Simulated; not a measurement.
Species: Rg I. Configuration: [Rn] 5f14 6d10 7s1 (a chosen configuration; the ground configuration is not known). Method: Dirac Kohn-Sham, XLYP, spin-unpolarised, spherical densities, point nucleus; computed with a radial shooting solver on a logarithmic mesh with Libxc functionals.

Normalised radial functions P(r) = r R(r) (large component), r in bohr:

```
   r/bohr * 6p1/2, o 5f7/2, + 7s1/2 (the largest magnitude, 1.28, reaches the edge; | marks zero, & curves that meet)
0.0004509                             o&
 0.000616                             o&
0.0008416                             o&
  0.00115                             o&
 0.001571                             o&
 0.002146                             o+*
 0.002932                             o+*
 0.004005                             o+ *
 0.005471                             o+ *
 0.007475                             o+  *
  0.01021                             &    *
  0.01406                            +o    *
  0.01921                           + o    *
  0.02625                           + o   *
  0.03586                            +*o
  0.04899                         *   |+o
  0.06692                      *      | + o
  0.09143                        *    | +     o
   0.1249                            +|   *        o
   0.1706                         +   |         *     o
   0.2331                           + |   *      o
   0.3185                   *       o |   +
   0.4351           o     *           |   +
   0.5944  o                      +   |     *
    0.812     o                +      |                      *
    1.109               o             +                      *
    1.516                       o     |         + *
     2.07                           o |   *          +
    2.829                             o*           +
    3.864                             &      +
    5.279                             &  +
    7.212                             &+
```

6p1/2: eigenvalue -88.261 eV, 4 radial nodes at r = 0.0363, 0.111, 0.255, 0.550 bohr, <r> = 1.02 bohr, 90 % of the charge inside 1.45 bohr. 5f7/2: eigenvalue -59.397 eV, 1 radial node at r = 0.309 bohr, <r> = 0.742 bohr, 90 % of the charge inside 1.12 bohr. 7s1/2: eigenvalue -8.506 eV, 6 radial nodes at r = 0.0102, 0.0452, 0.118, 0.255, 0.519, 1.13 bohr, <r> = 2.57 bohr, 90 % of the charge inside 3.82 bohr.

Timing: the run behind this took 0.26 s of wall time on one thread (processor not recorded).
